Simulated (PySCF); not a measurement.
## 29Si chemical shifts

How the numbers were obtained: GIAO PBE0/pcSseg-1 shieldings, GFN2-xTB structure, in PySCF 2.14 (no solvent model, non-relativistic, one averaged value for each set of equivalent atoms, one conformer).

Shieldings were converted by a linear fit to measured shifts: 29Si: δ = 279.94 − 0.822σ (rms 8.9 ppm, 72 shifts, 25.8 ppm with the 6 outliers that the fit left out vs TMS, solution or neat liquid). A few per cent of atoms miss by over 2 rms, more outside the fitted compound classes.

(1) Give the 29Si shifts of `CC[C@@H]([SiH2]Cl)[SiH2]OC`, `FC(F)(F)C(F)(F)C[SiH3]`, `CO[SiH2]CC[Si@H](C)Cl`, `[SiH3][SiH]([SiH3])[SiH2][C@@H]1C[C@@H]1Cl`, `O[SiH2][Si@H]([SiH3])O[SiH3]`.

(2) Order these by 29Si shift, lowest first.
A. FC(F)(F)C(F)(F)C[SiH3]
B. O=CO[C@H]([SiH3])/C(F)=C/F
C. CC([SiH2]O)=C(F)F

Answers

(1) 
| compound | environment | δ (ppm) |
| --- | --- | --- |
| [CH3:1][CH2:2][C@@H:3]([SiH2:4][Cl:5])[SiH2:6][O:7][CH3:8] | Si6: silicon bonded to C, O, 2 H | -21.0 |
| [CH3:1][CH2:2][C@@H:3]([SiH2:4][Cl:5])[SiH2:6][O:7][CH3:8] | Si4: silicon bonded to C, Cl, 2 H | -24.7 |
| FC(F)(F)C(F)(F)C[SiH3] | silicon bonded to C, 3 H | -72.9 |
| [CH3:1][O:2][SiH2:3][CH2:4][CH2:5][Si@H:6]([CH3:7])[Cl:8] | Si6: silicon bonded to 2 C, Cl, H | 4.6 |
| [CH3:1][O:2][SiH2:3][CH2:4][CH2:5][Si@H:6]([CH3:7])[Cl:8] | Si3: silicon bonded to C, O, 2 H | -18.6 |
| [SiH3:1][SiH:2]([SiH3:3])[SiH2:4][C@@H:5]1[CH2:6][C@@H:7]1[Cl:8] | Si4: silicon bonded to C, Si, 2 H | -54.3 |
| [SiH3:1][SiH:2]([SiH3:3])[SiH2:4][C@@H:5]1[CH2:6][C@@H:7]1[Cl:8] | Si3: silicon bonded to Si, 3 H | -93.4 |
| [SiH3:1][SiH:2]([SiH3:3])[SiH2:4][C@@H:5]1[CH2:6][C@@H:7]1[Cl:8] | Si1: silicon bonded to Si, 3 H | -100.4 |
| [SiH3:1][SiH:2]([SiH3:3])[SiH2:4][C@@H:5]1[CH2:6][C@@H:7]1[Cl:8] | Si2: silicon bonded to 3 Si, H | -127.7 |
| [OH:1][SiH2:2][Si@H:3]([SiH3:4])[O:5][SiH3:6] | Si3: silicon bonded to O, 2 Si, H | -23.4 |
| [OH:1][SiH2:2][Si@H:3]([SiH3:4])[O:5][SiH3:6] | Si2: silicon bonded to O, Si, 2 H | -31.1 |
| [OH:1][SiH2:2][Si@H:3]([SiH3:4])[O:5][SiH3:6] | Si6: silicon bonded to O, 3 H | -44.1 |
| [OH:1][SiH2:2][Si@H:3]([SiH3:4])[O:5][SiH3:6] | Si4: silicon bonded to Si, 3 H | -105.8 |

(2) A (-72.9 ppm, silicon bonded to C, 3 H), B (-64.8 ppm, silicon bonded to C, 3 H), C (-31.0 ppm, silicon bonded to C, O, 2 H).

Run times: 8 timed runs behind this (PBE0/pcSseg-1 NMR shielding; inputs of 13 to 21 atoms) took 20 to 92 s of wall time each (median 46 s), on one thread of various Arm Neoverse and Intel Xeon processors (where recorded). Some hosts were shared, so the times are rough.
